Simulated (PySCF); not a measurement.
## NMR parameters of Cu(IH)(CF3)

Cu(IH)(CF3), C4H4CuF3N2, point group C1.

Geometry:
| atom | x (Å) | y (Å) | z (Å) |
| --- | --- | --- | --- |
| Cu1 | 0.003 | -0.019 | -1.474 |
| C2 | 0.004 | -0.028 | 0.434 |
| N3 | 0.400 | -1.002 | 1.282 |
| C4 | 0.256 | -0.649 | 2.605 |
| C5 | -0.258 | 0.609 | 2.600 |
| N6 | -0.397 | 0.952 | 1.273 |
| H7 | 0.767 | -1.886 | 0.953 |
| H8 | 0.522 | -1.305 | 3.429 |
| H9 | -0.528 | 1.271 | 3.417 |
| H10 | -0.758 | 1.835 | 0.937 |
| C11 | -0.006 | 0.028 | -3.432 |
| F12 | -1.081 | -0.576 | -4.014 |
| F13 | 1.071 | -0.567 | -4.021 |
| F14 | -0.013 | 1.294 | -3.947 |

GIAO calculations in PySCF 2.14 on the PBE0-D3(BJ)/def2-SVP structure: isolated species, non-relativistic, equivalent atoms averaged; basis pcSseg-1 (pcSseg-2 on Cu).

(1) Give the isotropic shieldings (ppm) with B3LYP, PBE, PBE0.

(2) And the chemical shifts, against references computed in the same way?

(3) Which part of the shielding of Cu1 depends on the functional?

(4) What couplings does PBE/pcJ-1 (pcSseg-1 on Cu) (spin–dipole term only in couplings to heteroatoms) give?

Results:

(1) 
| atoms | environment | B3LYP | PBE | PBE0 |
| --- | --- | --- | --- | --- |
| Cu1 | Cu bonded to 2 C | 1000 | 807 | 1050 |
| F12/F13/F14 | fluorine bonded to C | 222.3 | 203.4 | 228.1 |
| N3/N6 | nitrogen bonded to 2 C, H | 57.7 | 62.1 | 63.0 |
| C2 | carbon bonded to Cu, 2 N | -5.5 | 7.3 | 2.1 |
| C11 | carbon bonded to Cu, 3 F | 25.4 | 25.1 | 34.0 |
| C4/C5 | carbon bonded to C, N, H | 58.2 | 62.6 | 63.6 |
| H7/H10 | hydrogen on a nitrogen bonded to 2 C | 22.83 | 22.80 | 22.61 |
| H8/H9 | hydrogen on a carbon bonded to C, N | 24.49 | 24.41 | 24.26 |
| HOMO–LUMO gap (eV) | – | 4.82 | 3.00 | 5.21 |

(2) 
| atoms | nucleus, reference | B3LYP | PBE | PBE0 |
| --- | --- | --- | --- | --- |
| F12/F13/F14 | 19F, CFCl3 | -50.4 | -58.6 | -50.9 |
| N3/N6 | 15N, NH3 | 205.9 | 202.9 | 202.7 |
| C2 | 13C, TMS | 184.7 | 172.7 | 182.3 |
| C11 | 13C, TMS | 153.8 | 154.9 | 150.4 |
| C4/C5 | 13C, TMS | 121.1 | 117.4 | 120.8 |
| H7/H10 | 1H, TMS | 8.55 | 8.40 | 8.66 |
| H8/H9 | 1H, TMS | 6.89 | 6.78 | 7.00 |

(3) Diamagnetic: B3LYP 2407, PBE 2406, PBE0 2407 ppm; paramagnetic: B3LYP -1407, PBE -1599, PBE0 -1358 ppm. The diamagnetic part, set mainly by inner electrons, hardly moves; the paramagnetic part goes with low-lying magnetically allowed excitations and carries the spread.

(4) 1J(C11,F12) = -448.1, 1J(C4,H8) = 190.5, 1J(N3,H7) = -98.8, 2J(C2,H7) = 13.8, 2J(C4,H9) = 13.0, 2J(F12,F13) = 8.6, 2J(C4,H7) = 7.1, 2J(N3,H8) = -3.7, 3J(N3,H10) = -7.4, 3J(C2,F12) = 6.8, 3J(C4,H10) = 5.9, 3J(N3,H9) = -5.1, 3J(C2,H8) = 3.0, 3J(H7,H8) = 2.7 Hz (averaged over equivalent pairs; isotopes 13C, 19F, 1H, 15N).

Unscaled 19F shifts against computed CFCl3 carry errors that often reach 10 to 50 ppm. Experimental scales use liquid or dissolved standards, which lie at an offset from isolated NH3 (liquid NH3: subtract about 20 ppm). Unscaled 15N shifts of sp2 nitrogen come out 20 to 40 ppm too high even then.

Wall times with 14 atoms in the input: B3LYP/pcSseg-1 Cu:pcSseg-2 NMR shielding, 1.8 min; PBE/pcSseg-1 Cu:pcSseg-2 NMR shielding, 2.9 min; PBE0/pcSseg-1 Cu:pcSseg-2 NMR shielding, 3.1 min; PBE/pcJ-1 Cu:pcSseg-1 indirect spin-spin coupling, 3.9 min. They ran on one thread of Intel Xeon at 2.5 GHz. Each time covers all that its run computed. The hosts were shared with other jobs, which can slow a run.
